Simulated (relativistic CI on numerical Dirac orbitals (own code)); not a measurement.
## Cf XXXVIII: sensitivity of the levels to the model

Base calculation: Dirac-Coulomb-Breit CI, KLI orbitals optimised for each configuration, a model potential for QED, unscaled Slater integrals.

Configurations in the expansion (outside the closed core [Kr]): 4d10.4f14.5s, 4d10.4f14.5p, 4d10.4f14.5d, 4d10.4f13.5s2, 4d10.4f14.5f, 4d10.4f12.5s.5p2, 4d10.4f13.5s.5p, 4d10.4f14.5g, 4d10.4f13.5p2, 4d10.4f12.5s2.5p, 4d10.4f12.5s.5d2, 4d10.4f13.5p.5d, 4d10.4f13.5s.5d, 4d10.4f14.6s, 4d10.4f12.5s2.5d, 4d9.4f14.5s2. Levels of other configurations are missing.

The lowest level and the first level of each name with at least 55 % of one term (blank where a level has no safe partner in the second run):

```tsv
Level	Base (eV)	Shift (eV)
4d10.4f14.5s 2S_1/2	0.000	0.000
4d10.4f14.5p 2P°_1/2	81.597	-0.909
4d10.4f14.5p 2P°_3/2	194.390	+0.252
4d10.4f13.5s2 2F°_7/2	226.715	-1.277
4d10.4f13.5s2 2F°_5/2	243.674	-0.766
4d10.4f13.5s.5p 4G_5/2	315.909	-1.651
4d10.4f14.5d 2D_3/2	319.438	+0.052
4d10.4f14.5d 2D_5/2	340.685	+0.938
4d10.4f13.5s.5p 4G_11/2	412.044	-0.942
4d10.4f13.5s.5p 2D_3/2	413.675	
4d10.4f13.5s.5p 4F_9/2	415.342	-0.985
4d10.4f13.5s.5p 4D_1/2	427.581	-0.541
4d10.4f13.5s.5p 4D_3/2	429.600	
4d10.4f13.5s.5p 2F_5/2	444.603	-0.499
4d10.4f14.5f 2F°_5/2	493.715	+1.225
4d10.4f14.5f 2F°_7/2	499.049	+1.456
4d10.4f13.5p2 4F°_9/2	499.074	-1.876
4d10.4f13.5p2 2H°_11/2	500.625	-1.759
4d10.4f13.5p2 2P°_3/2	500.646	-1.893
4d10.4f13.5p2 2D°_5/2	501.816	-1.886
4d10.4f13.5p2 2G°_9/2	503.898	-1.814
4d10.4f13.5p2 4F°_3/2	514.867	-1.382
```

At this charge energies of transitions that change n are usually good to better than 1 %, and those within a shell (Δn = 0) to a few per cent.

(1) One thing was changed in a second run, which moved the levels as shown. Which?
A. QED terms removed
B. non-relativistic limit
C. Breit term removed
D. configuration mixing switched off

Answers

(1) C. Breit term removed. The Breit term mainly narrows fine-structure intervals, so removing it widens them.

LS names give the leading component of a level, which can be under half, so a name can repeat, a term be missing and a line seem to break the LS rules.

Of two timed runs behind this, the shorter took 1.2 s of wall time and the longer 1.3 s, on one thread (processor not recorded).
